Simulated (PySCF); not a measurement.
## [Ru(NCS)6]3-: what the settings change

[Ru(NCS)6]3- holds Ru(III), d5, at total charge -3. The structure is a PBE0-D3(BJ)/def2-SVP, IEF-PCM water geometry optimised for multiplicity 2; coordination octahedral, point group C1, metal–donor distances 1.99–2.02 Å.

The d shell alone is too small an active space for [Ru(NCS)6]3- (an active orbital has only 0.62 squared overlap with the free ion's shell): its levels, fitted parameters, g values and moments show what this model gives and aren't sound predictions.

```
19

Ru    0.0000    0.0000    0.0000
N     0.0038    1.9886    0.0011
C     0.0294    3.1663    0.0155
S     0.0621    4.7859    0.0326
N     0.0013   -1.9882    0.0019
C     0.0040   -3.1662    0.0120
S     0.0075   -4.7861    0.0243
N     0.0020   -0.0026    2.0196
C     0.0224   -0.0390    3.1932
S     0.0478   -0.0843    4.8238
N     0.0027   -0.0018   -2.0195
C     0.0244    0.0016   -3.1936
S     0.0516    0.0055   -4.8247
N     1.9882    0.0020   -0.0019
C     3.1661    0.0166   -0.0147
S     4.7859    0.0353   -0.0305
N    -1.9886   -0.0005   -0.0013
C    -3.1666   -0.0081   -0.0062
S    -4.7865   -0.0180   -0.0123
```

Method (PySCF 2.14, density fitting): CASSCF(5,5) with orbitals averaged over all microstates of the shell, strongly contracted NEVPT2 on the averaged canonical orbitals; basis x2c-TZVPall on the metal, x2c-SVPall elsewhere; spin-free X2C; IEF-PCM water; spin-orbit coupling by state interaction with the mean-field operator over all roots.

Base run: NEVPT2 ground state 2T2g-like, next 2T2g-like at 326, then 4T1g-like at 23586 cm⁻¹, 10Dq(CASSCF) 33334, B(CASSCF) 694, ζ 1015 cm⁻¹, μeff(300 K) 2.18 μB.

(1) What happens with orbitals averaged over the highest spin alone?

NEVPT2 lifts 2T1g-like from 28560 to 32214 cm⁻¹; on the d shell alone it tends to overshoot states that fill the eg-type orbitals. NEVPT2 on the d shell alone tends to put d–d bands too high for such charged or covalently bound ions.

Answers

(1) NEVPT2 ground state 2T2g-like, next 2T2g-like at 312, then 4T1g-like at 22475 cm⁻¹, 10Dq(CASSCF) 33279, B(CASSCF) 752, ζ 1064 cm⁻¹, μeff(300 K) 2.21 μB.

Of two timed runs behind this (inputs of 19 atoms), the shorter took 3.1 min of wall time and the longer 3.6 min, on one thread of Arm Neoverse V2. The hosts were shared with other jobs, which can slow a run.
